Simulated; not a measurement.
Values are calculated unless marked as measured or tabulated.
All-electron atom: Ta V in [Xe] 4f14 5f1 (not the ground configuration). Level of theory: scalar-relativistic Kohn-Sham, r2SCAN, spin-polarised, spherical densities, finite nucleus; open shells are filled with parallel spins first (spin-orbit coupling, left out, can overturn this in heavy ions); meta-GGA in the generalised Kohn-Sham scheme; Fermi nuclear charge, rms radius 5.3507 fm (a radial shooting solver on a logarithmic mesh with Libxc functionals).

Unscreened Slater integrals over Kohn-Sham orbitals (hartree). They are taken over the spin-up orbitals. Empty in this configuration: 5d.

| integral | value |
|---|---|
| F0(5f,5f) | 0.26476 |
| F2(5f,5f) | 0.14290 |
| F4(5f,5f) | 0.094902 |
| F6(5f,5f) | 0.070029 |
| F0(5f,4f) | 0.34555 |
| F2(5f,4f) | 0.035939 |
| F4(5f,4f) | 0.013107 |
| F6(5f,4f) | 0.0079349 |
| G0(5f,4f) | 0.012224 |
| G2(5f,4f) | 0.012025 |
| G4(5f,4f) | 0.0086100 |
| G6(5f,4f) | 0.0064742 |
| F0(5f,5p) | 0.33333 |
| F2(5f,5p) | 0.081336 |
| G2(5f,5p) | 0.029900 |
| G4(5f,5p) | 0.020501 |
| F0(5f,5s) | 0.33595 |
| G3(5f,5s) | 0.013441 |
| F0(5f,5d) | 0.32424 |
| F2(5f,5d) | 0.11511 |
| F4(5f,5d) | 0.063039 |
| G1(5f,5d) | 0.098846 |
| G3(5f,5d) | 0.060335 |
| G5(5f,5d) | 0.042593 |
| F0(4f,4f) | 1.4630 |
| F2(4f,4f) | 0.70290 |
| F4(4f,4f) | 0.44254 |
| F6(4f,4f) | 0.31882 |
| F0(4f,5p) | 0.87590 |
| F2(4f,5p) | 0.28705 |
| G2(4f,5p) | 0.13167 |
| G4(4f,5p) | 0.10540 |
| F0(4f,5s) | 0.97743 |
| G3(4f,5s) | 0.16017 |
| F0(4f,5d) | 0.68374 |
| F2(4f,5d) | 0.17191 |
| F4(4f,5d) | 0.083422 |
| G1(4f,5d) | 0.070440 |
| G3(4f,5d) | 0.061178 |
| G5(4f,5d) | 0.047639 |
| F0(5p,5p) | 0.72199 |
| F2(5p,5p) | 0.39207 |
| F0(5p,5s) | 0.76788 |
| G1(5p,5s) | 0.51613 |
| F0(5p,5d) | 0.60744 |
| F2(5p,5d) | 0.30455 |
| G1(5p,5d) | 0.36434 |
| G3(5p,5d) | 0.22674 |
| F0(5s,5s) | 0.82709 |
| F0(5s,5d) | 0.63123 |
| G2(5s,5d) | 0.23850 |
| F0(5d,5d) | 0.53807 |
| F2(5d,5d) | 0.28500 |
| F4(5d,5d) | 0.19023 |

Derived for the open shells (J is the average intra-shell exchange parameter used in DFT+U). 5f: F4/F2 = 0.664, F6/F2 = 0.490, J = (286 F2 + 195 F4 + 250 F6)/6435 = 0.01195 hartree.

Run time: the run behind this took 0.37 s (wall time) on one thread (processor not recorded).
